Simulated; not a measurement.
All-electron atom: Po18+ in [Kr] 4d10 4f14 5s2 5p4. Method: Dirac Kohn-Sham, BLYP, spin-unpolarised, spherical densities, finite nucleus; open shells fill j = l - 1/2 first; Fermi nuclear charge, rms radius 5.5628 fm; computed with a radial shooting solver on a logarithmic mesh with Libxc functionals.

Radial electron density D(r) = 4 pi r^2 rho(r):

```
   r/bohr * D(r) (the largest magnitude, 158, reaches the edge; | marks zero)
 0.002624 |                 *
 0.003444 |                       *
 0.004521 |                             *
 0.005934 |                                    *
 0.007726 |                                        *
  0.01014 |                                           *
  0.01331 |                                         *
  0.01733 |                                      *
  0.02275 |                                      *
  0.02986 |                                           *
   0.0392 |                                                    *
  0.05104 |                                                      *
    0.067 |                                               *
  0.08794 |                                           *
   0.1145 |                                                 *
   0.1503 |                                                 *
   0.1973 |                                   *
    0.259 |                              *
   0.3372 |                                  *
   0.4426 |                          *
   0.5809 |             *
   0.7564 |      *
   0.9929 |  *
    1.303 *
    1.711 *
    2.228 *
```

D(r) has 4 maxima, at r = 0.0104, 0.0479, 0.133, 0.340 bohr, and minima at 0.0205, 0.0852, 0.243 bohr, inside which lie 2.04, 11.00, 30.23 electrons.

Run time: the calculation behind this took 0.13 s on one thread (processor not recorded).
